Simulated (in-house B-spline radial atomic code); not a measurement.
Ionisation energies with and without relativity, with size and susceptibility from the Dirac run. Dirac energy differences include first-order Breit, QED and recoil terms. NIST's values go from ground level to ground level; the uncertainty of those that are theory runs from under 0.1 % in few-electron ions to several per cent in heavy many-electron ones. Computed with an all-electron radial atomic-structure program (B-spline basis): non-relativistic Hartree-Fock and Dirac-Hartree-Fock, averages of the configuration (point nuclei without relativity, finite nuclei with it).

Some pairs differ by more than the removed electron.

```json
{"ion": "B+", "configuration": "[He] 2s2", "configuration after": "[He] 2s1", "ionisation non-relativistic (eV)": "23.445", "ionisation Dirac Breit and QED (eV)": "23.449", "tabulated value (eV)": "25.15483", "tabulated kind": "measured", "radius at density 0.001 (bohr)": "3.351", "diamagnetic susceptibility (10⁻⁶ cm³/mol)": "-6.282"}
{"ion": "N+", "configuration": "[He] 2s2 2p2", "configuration after": "[He] 2s2 2p1", "ionisation non-relativistic (eV)": "28.073", "ionisation Dirac Breit and QED (eV)": "28.065", "tabulated value (eV)": "29.60125", "tabulated kind": "semi-empirical", "radius at density 0.001 (bohr)": "2.988", "diamagnetic susceptibility (10⁻⁶ cm³/mol)": "-6.1989"}
{"ion": "V+", "configuration": "[Ar] 3d4", "configuration after": "[Ar] 3d3", "ionisation non-relativistic (eV)": "12.673", "ionisation Dirac Breit and QED (eV)": "12.578", "tabulated value (eV)": "14.634", "tabulated kind": "measured", "radius at density 0.001 (bohr)": "3.57", "diamagnetic susceptibility (10⁻⁶ cm³/mol)": "-17.657"}
{"ion": "Xe+", "configuration": "[Kr] 4d10 5s2 5p5", "configuration after": "[Kr] 4d10 5s2 5p4", "ionisation non-relativistic (eV)": "20.805", "ionisation Dirac Breit and QED (eV)": "20.874", "tabulated value (eV)": "20.975", "tabulated kind": "semi-empirical", "radius at density 0.001 (bohr)": "4.13", "diamagnetic susceptibility (10⁻⁶ cm³/mol)": "-40.546"}
{"ion": "Ce+", "configuration": "[Xe] 4f1 5d2", "configuration after": "[Xe] 4f2", "ionisation non-relativistic (eV)": "8.793", "ionisation Dirac Breit and QED (eV)": "10.956", "tabulated value (eV)": "10.956", "tabulated kind": "semi-empirical", "radius at density 0.001 (bohr)": "4.399", "diamagnetic susceptibility (10⁻⁶ cm³/mol)": "-47.289"}
{"ion": "Pm+", "configuration": "[Xe] 4f5 6s1", "configuration after": "[Xe] 4f5", "ionisation non-relativistic (eV)": "9.664", "ionisation Dirac Breit and QED (eV)": "10.119", "tabulated value (eV)": "10.938", "tabulated kind": "semi-empirical", "radius at density 0.001 (bohr)": "4.61", "diamagnetic susceptibility (10⁻⁶ cm³/mol)": "-48.402"}
{"ion": "Pu+", "configuration": "[Rn] 5f6 7s1", "configuration after": "[Rn] 5f6", "ionisation non-relativistic (eV)": "9.214", "ionisation Dirac Breit and QED (eV)": "10.652", "tabulated value (eV)": "11.5", "tabulated kind": "semi-empirical", "radius at density 0.001 (bohr)": "4.626", "diamagnetic susceptibility (10⁻⁶ cm³/mol)": "-59.653"}
```

Cost: 28 timed runs behind this needed 0.02 to 2.4 s of wall time each (median 0.24 s), on one thread (processor not recorded).
